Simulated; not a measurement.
Species: the einsteinium ion Es10+. Configuration: [Hg] 5f7 6p2. Calculated with a radial shooting solver on a logarithmic mesh with Libxc functionals: non-relativistic Kohn-Sham, Tao-Mo meta-GGA, spin-polarised, spherical densities, point nucleus; open shells are filled with parallel spins first (spin-orbit coupling, left out, can overturn this in heavy ions); meta-GGA in the generalised Kohn-Sham scheme; relativity is left out, which matters for an element this heavy.

Local quantities along the radius. ELF = 1/(1 + alpha^2) is the electron localisation function; alpha = (tau - tau_W)/tau_unif compares the Pauli kinetic energy density with that of the uniform gas (summed over spins).

```
   r/bohr * ELF (the largest magnitude, 0.999, reaches the edge; | marks zero)
 0.000784 |                                                      *
 0.001046 |                                                      *
 0.001395 |                                                      *
  0.00186 |                                                      *
 0.002481 |                                                      *
 0.003309 |                                                      *
 0.004413 |                                                      *
 0.005886 |                                                      *
 0.007851 |                                                     *
  0.01047 |                                                 *
  0.01397 |                                     *
  0.01863 |                     *
  0.02484 |                   *
  0.03314 |                               *
   0.0442 |                                      *
  0.05895 |                              *
  0.07862 |                    *
   0.1049 |                               *
   0.1399 |                                  *
   0.1865 |                  *
   0.2488 |                               *
   0.3318 |                                      *
   0.4426 |               *
   0.5903 |                             *
   0.7873 |                                     *
     1.05 |                      *
    1.401 |                       *
    1.868 |                       *
    2.491 |    *
    3.323 *
```

On this mesh the ELF has minima near r = 0.022, 0.079, 0.19, 0.44, 1.2 bohr, which separate the shells, and maxima near 0.044 (0.70), 0.12 (0.66), 0.29 (0.71), 0.68 (0.71), 1.6 (0.48).

Self-consistent cycle (total energy in hartree, residual of the potential): 1: -30441.52640, 4e+01; 2: -30498.38447, 2e+01; 3: -30520.11332, 1e+00; 4: -30520.21986, 1e+00; 5: -30520.31206, 7e-02; 6: -30520.31271, 3e-02; 7: -30520.31277, 3e-03; 8: -30520.31277, 2e-04; 9: -30520.31277, 8e-05; 10: -30520.31277, 5e-06.

Cost: the calculation behind this took 0.26 s of wall time on one thread (processor not recorded).
